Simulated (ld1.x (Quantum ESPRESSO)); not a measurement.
# Configuration tests for Rh (TM)

rhodium (Rh), norm-conserving Troullier–Martins (Kleinman–Bylander form), made with ld1.x (Quantum ESPRESSO) 7.5 (PW91, fully relativistic). Core [Ar] 3d10 4s2, reference 4p6 4d8.5 5s0.5 5p0. Waves: 4p (bound): rc 1.20 bohr; 4d (bound): rc 1.95 bohr; 5s (bound): rc 2.40 bohr. Local part: the s channel. Core correction: Bessel-smoothed model core inside 1.05 bohr.

Open shells are filled in proportion to 2j + 1 (rel_dist='average').

Energies are relative to the spin-unpolarised reference configuration 4p6 4d8.5 5s0.5 5p0; without spin polarisation the order of configurations can differ from experiment.

| valence configuration | charge | ΔE all-electron (eV) | error AE − PS (meV) |
| --- | --- | --- | --- |
| 4p6 4d8 5s1 5p0 | 0 | 0.632 | -17 |
| 4p6 4d8 5s0 5p0 | +1 | 8.158 | -12 |
| 4p6 4d7 5s0 5p0 | +2 | 27.742 | -153 |
| 4p6 4d5 5s0 5p0 | +4 | 107.340 | -1126 |
| 4p6 4d7 5s1 5p1 | 0 | 7.269 | -805 |
| 4p5 4d8 5s1 5p0 | +1 | 57.420 | -434 |
| 4p6 4d7 5s1 5p0 | +1 | 11.822 | -145 |

These tests converged, but a pseudo level misses the all-electron one widely, so the file describes the atom poorly there or has found another state: 4p6 4d5 5s0 5p0: empty 5p by 3.9 eV (a node warning on the way).

Run time: the run behind this needed 2.4 s of wall time on one thread (processor not recorded).
